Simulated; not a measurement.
## MP2, SCS-MP2 and SOS-MP2 from spin components

System: H6AlO2Si2, charge +1, singlet, geometry from GFN2-xTB (such geometries of metal compounds can be far from the true shape). Level: MP2/STO-3G. Sums are taken with unrounded values, so a last digit can differ.

The input:
Input:
```yaml
crystal:
  periodic: [false, false, false]
  atoms:
    - {symbol: Al, position_ang: [0.00000000, -0.00000000, -0.00000000]}
    - {symbol: O, position_ang: [-1.35076414, 0.16845009, 0.86244077]}
    - {symbol: Si, position_ang: [-2.81839043, 0.35147375, 1.79949611]}
    - {symbol: H, position_ang: [-2.60943543, -0.64800399, 2.84364877]}
    - {symbol: H, position_ang: [-3.83169504, 0.04015784, 0.79492213]}
    - {symbol: H, position_ang: [-2.71613638, 1.74982381, 2.20819395]}
    - {symbol: O, position_ang: [1.35076414, -0.16845009, -0.86244077]}
    - {symbol: Si, position_ang: [2.81839043, -0.35147375, -1.79949611]}
    - {symbol: H, position_ang: [2.37190485, -1.27348421, -2.84037077]}
    - {symbol: H, position_ang: [3.72579932, -0.89679443, -0.79346074]}
    - {symbol: H, position_ang: [3.05956268, 1.02830098, -2.21293335]}
basis:
  gaussian:
    orbitals: STO-3G
total_charge: 1
magnetization: {spin_polarized: false}
correlation: {method: mp2}
```

It gave an SCF energy of -961.359580 Eh, a same-spin correlation energy of -0.033296 Eh and an opposite-spin one of -0.157773 Eh.

Q: Work out the MP2, SCS-MP2 (6/5 and 1/3) and SOS-MP2 (1.3 and 0) correlation and total energies.

A: MP2: -0.157773 + (-0.033296) = -0.191068 Eh, total -961.550648 Eh, as the program printed. SCS-MP2: 1.2 × (-0.157773) + (-0.033296)/3 = -0.200426 Eh, total -961.560005 Eh. SOS-MP2: 1.3 × (-0.157773) = -0.205104 Eh, total -961.564684 Eh. Opposite spins carry 83 % of the MP2 correlation; same-spin pairs are already kept apart by exchange.
